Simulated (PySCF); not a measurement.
Input for PySCF:
```python
from pyscf import gto, scf, mcscf
import numpy

mol = gto.Mole()
mol.atom = '''
    Si   -0.597614   -0.150612    0.046708
    C    -1.856516    1.288755   -0.090824
    O    -1.140493   -1.357235   -0.945477
    O    -0.688936   -0.822323    1.544333
    B     1.307763    0.294799   -0.153904
    O     1.763787    0.789579   -1.328926
    O     2.234885    0.128955    0.829316
    H    -3.288160    0.776963   -0.021992
    H    -1.728261    2.011184    0.709145
    H    -1.746863    1.824906   -1.028565
    H    -1.158085   -1.217187   -1.886805
    H    -1.483703   -1.287466    1.797389
    H     2.707194    0.970166   -1.330874
    H     1.901770   -0.234549    1.647960
'''
mol.basis = 'sto-3g'
mol.charge = 0
mol.spin = 0
mol.verbose = 4
mol.build()

mf = scf.RHF(mol)
mf.kernel()
mc = mcscf.CASSCF(mf, 2, 2)
mc.kernel()
occ = numpy.linalg.eigvalsh(mc.fcisolver.make_rdm1(mc.ci, mc.ncas, mc.nelecas))[::-1]
ss = mc.fcisolver.spin_square(mc.ci, mc.ncas, mc.nelecas)[0]
print('natural occupations', occ.round(4), ' <S^2>', round(ss, 4))
```

Question: Estimate the SCF-reference Mulliken (on the basis functions themselves) charges in atom order that CASSCF(2,2)/STO-3G in PySCF returns for this input.

Answer: Si1 0.99, C2 -0.31, O3 -0.52, O4 -0.53, B5 0.29, O6 -0.38, O7 -0.39, H8 -0.02, H9 0.04, H10 0.04, H11 0.17, H12 0.18, H13 0.21, H14 0.23

Question: Estimate the total energy that CASSCF(2,2)/STO-3G returns for this input.

Answer: -646.895895 Ha

Question: Predict the SCF-reference HOMO-LUMO gap from CASSCF(2,2)/STO-3G.

Answer: 16.45 eV

Question: What is the computed natural occupations of the active orbitals (CASSCF(2,2)/STO-3G)?

Answer: 1.99, 0.01

Question: Give the nuclear repulsion energy at the level CASSCF(2,2)/STO-3G.

Answer: 384.3129 Eh

Question: Give the number of basis functions at the level CASSCF(2,2)/STO-3G.

Answer: 46
